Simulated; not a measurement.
Basis sets compared for (Et2Al-mu-PSiH3)2 (C8H32Al2P2Si4). Total charge 0; singlet. Geometry PBE-D4/def2-SVP. The program on 2 threads of AMD EPYC 7R13 on a shared host and a share (18 GiB) of an NVIDIA H100 80GB HBM3; times are rough, and most runs start from earlier orbitals.

Cartesian coordinates in Å:
```
Al 0.8547 0.5129 1.6724
C -0.2082 0.2880 3.3318
C -1.6885 -0.0931 3.1745
C 2.7292 1.1739 1.6370
C 2.9002 2.5990 2.1885
P -0.4412 1.7385 -0.0450
Si 0.7807 3.2726 -1.1535
Si -2.3404 2.8245 0.4954
Al -0.7812 -0.2626 -1.4358
C 0.1857 -0.0762 -3.1615
C 0.4286 -1.3983 -3.9082
C -2.6287 -0.9511 -1.1963
C -2.8534 -2.3589 -1.7728
P 0.6608 -1.4453 0.1846
Si -0.1454 -3.3419 1.0922
Si 2.6948 -1.9945 -0.6122
H 0.3203 -0.4740 3.9516
H -0.1162 1.2371 3.9097
H -1.8183 -1.0466 2.6188
H -2.2560 0.6765 2.6081
H -2.2083 -0.2172 4.1493
H 3.3505 0.4575 2.2226
H 3.1234 1.1153 0.5975
H 2.3125 3.3418 1.6064
H 3.9567 2.9454 2.1702
H 2.5544 2.6805 3.2411
H 0.9303 4.5274 -0.3369
H 2.1346 2.6790 -1.4197
H 0.1141 3.6184 -2.4567
H -3.4391 1.8175 0.6880
H -2.7109 3.7604 -0.6263
H -2.1575 3.6230 1.7577
H 1.1556 0.4375 -2.9715
H -0.3917 0.6286 -3.8033
H 0.9907 -1.2603 -4.8576
H -0.5229 -1.9077 -4.1700
H 1.0117 -2.1195 -3.2954
H -2.8753 -0.9341 -0.1105
H -3.3359 -0.2274 -1.6635
H -3.8819 -2.7409 -1.5916
H -2.6897 -2.3874 -2.8709
H -2.1566 -3.1056 -1.3330
H 0.0265 -4.4830 0.1264
H -1.6040 -3.1452 1.3898
H 0.5853 -3.6664 2.3671
H 3.6595 -2.2408 0.5155
H 2.6101 -3.2350 -1.4592
H 3.1804 -0.8421 -1.4447
```

Single mean-field runs in def2-SVP, def2-TZVP are fitted with def2-universal-jkfit.

Binding counts from free atoms (Al doublet, C triplet, P quartet, Si triplet, H doublet) in the same basis, without a counterpoise term.

```
           level  functions  energy (Eh)  HOMO (eV)  LUMO (eV)  binding per atom (eV)  wall time
 PBE-D4/def2-SVP        416   -2647.1880      -5.56      -1.45                   3.67      7.5 s
PBE0-D4/def2-SVP        416   -2647.5045      -6.67      -0.72                   3.65      7.5 s
```

Q: Estimate the rows for PBE-D4/def2-TZVP (with forces), PBE0-D4/def2-TZVP.

A: 
```csv
level,functions,energy (Eh),HOMO (eV),LUMO (eV),binding per atom (eV),wall time
PBE-D4/def2-TZVP (with forces),736,-2648.3403,-5.63,-1.70,3.65,17 s
PBE0-D4/def2-TZVP,736,-2648.6345,-6.69,-0.94,3.62,11 s
```
